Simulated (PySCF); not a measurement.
Ligand exchange on a metal centre used in film growth or etching (Zr OCH3-H). All species are isolated molecules in the gas phase. One relaxed conformer stands for each flexible species; it need not be the lowest.

The HOMO–LUMO gap from two functionals at the same geometries (BP86-D3(BJ)/def2-SVP), both in PySCF: PBE-D3(BJ)/def2-TZVP and TPSSh-D3(BJ)/def2-TZVP. 

```csv
species,PBE-D3(BJ)/def2-TZVP (eV),TPSSh-D3(BJ)/def2-TZVP (eV)
0 of 4 OCH3 replaced by H ([Zr(OCH3)4]),5.47,6.63
1 of 4 OCH3 replaced by H ([Zr(OCH3)3(H)]),5.03,6.24
2 of 4 OCH3 replaced by H ([Zr(OCH3)2(H)2]),3.99,5.27
3 of 4 OCH3 replaced by H ([Zr(OCH3)(H)3]),3.98,5.28
4 of 4 OCH3 replaced by H ([Zr(H)4]),3.69,5.05
```

Over these rows, drawn at random from the members with no instability flagged (it was tested for open shells, ions and some series alone), PBE minus TPSSh-D3(BJ): mean -1.26 eV, from -1.37 eV to -1.16 eV.
